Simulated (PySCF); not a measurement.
ORD: `C[Si@H](N)[C@H]1CCO1`, C₄H₁₁NOSi

Geometry (Å), atoms numbered from 1 in this order:
```xyz
18

C    -2.349    0.828    0.127
Si   -1.051   -0.376   -0.555
N    -0.848   -1.621    0.620
C     0.670    0.437   -0.666
C     1.370    0.835    0.640
C     2.382   -0.247    0.270
O     1.675   -0.579   -0.921
H    -3.320    0.347    0.181
H    -2.097    1.174    1.125
H    -2.453    1.701   -0.509
H    -1.419   -0.809   -1.914
H    -1.647   -2.160    0.914
H    -0.047   -2.226    0.512
H     0.731    1.210   -1.439
H     1.762    1.849    0.671
H     0.799    0.633    1.542
H     3.395    0.106    0.051
H     2.439   -1.096    0.959
```

Computed, not measured: TDDFT wB97X-D/def2-SVPD circular dichroism and optical rotation, one conformer, gas phase (PySCF 2.14.0). Geometry: GFN2-xTB.

The molecule is flexible and this is one conformer; a measurement averages over conformers. States above about 8.6 eV (minus the energy of the highest occupied orbital) lie near or above the ionisation threshold and depend on the basis.

Stereocentres: Si2 S, C4 S.

Task: Give the optical rotatory dispersion at 633, 589.3, 546, 436, 405, 365, 355 nm.

Result: [α] in deg dm⁻¹ (g/mL)⁻¹:
| λ (nm) | origin-invariant length gauge | modified velocity gauge | length gauge (centre of mass) | isotropic polarisability (au) |
| --- | --- | --- | --- | --- |
| 633 | +49.6 | +52.9 | +49.3 | 84.1 |
| 589.3 | +58.6 | +62.5 | +58.3 | 84.4 |
| 546 | +70.4 | +75.0 | +70.0 | 84.7 |
| 436 | +125.1 | +132.9 | +124.6 | 86.2 |
| 405 | +153.6 | +162.9 | +153.0 | 86.8 |
| 365 | +208.9 | +221.3 | +208.2 | 88.0 |
| 355 | +227.9 | +241.2 | +227.2 | 88.4 |

Task: And for the mirror image at 589.3 nm?

Result: -58.6 deg dm⁻¹ (g/mL)⁻¹ (origin-invariant length gauge): the same size and the opposite sign.

Task: What is the molar rotation [Φ] = [α]·M/100 of the geometry above at 589.3 nm?

Result: With M = 117.22 g/mol, +68.7 deg cm² dmol⁻¹ (origin-invariant length gauge).

The first excitation lies at 6.40 eV (194 nm) with R = +7.5 × 10⁻⁴⁰ esu² cm² (velocity form).

The PySCF run behind this (18 atoms in its input) needed 1.9 min on one thread of Arm Neoverse V1, with a peak memory of 1.1 GiB. The host was shared, so the time is rough.
